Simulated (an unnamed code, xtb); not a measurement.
# C6H2N2: 4 structures ranked

4 gas-phase structures of C6H2N2, from a drawn sample of its isomers (lower ones may exist). Each was relaxed with GFN2-xTB:

A. `N#CC#C/C=C\C#N`, a singlet
B. `C=C=C=C(C#N)C#N`, a singlet
C. `C=C(C#N)C#CC#N`, a singlet
D. `C=C1C(C#N)=C1C#N`, a singlet

Problem. Make a reasoned guess at their ranking by r2SCAN-D4/def2-SVP single-point energy.

Solution. Calculated order at r2SCAN-D4/def2-SVP: A (0.000), C (0.222), B (0.541), D (1.026) eV.

Energies above the lowest of each column, in eV; the last columns are at B3LYP/def2-SVP geometries and were run for some of them only (a dash: not run or not comparable):

```csv
structure,GFN2-xTB,HF/STO-3G,r2SCAN-D4/def2-SVP,B3LYP/def2-SVP,CCSD(T)/def2-SVP + ΔMP2/def2-TZVPP
A,0.000,0.000,0.000,0.000,0.000
C,0.135,0.067,0.222,0.188,0.114
B,0.408,0.925,0.541,0.536,0.585
D,0.824,1.317,1.026,–,–
```

Every level run on A puts it lowest or level with the lowest. Frequencies (GFN2-xTB) were run for A, B, C alone. ΔMP2 is the change of the MP2 energy from the smaller to the larger basis.

Over these structures GFN2-xTB departs from r2SCAN-D4/def2-SVP by 0.062 eV on average once a common shift is removed. The r2SCAN-D4/def2-SVP energy: about 2.1 s on a shared host (unnamed code).

Hardware used for the timed runs behind this: 2 threads of Intel Xeon at 2.7 GHz. The machines were shared with other jobs. The unnamed code was a development build.
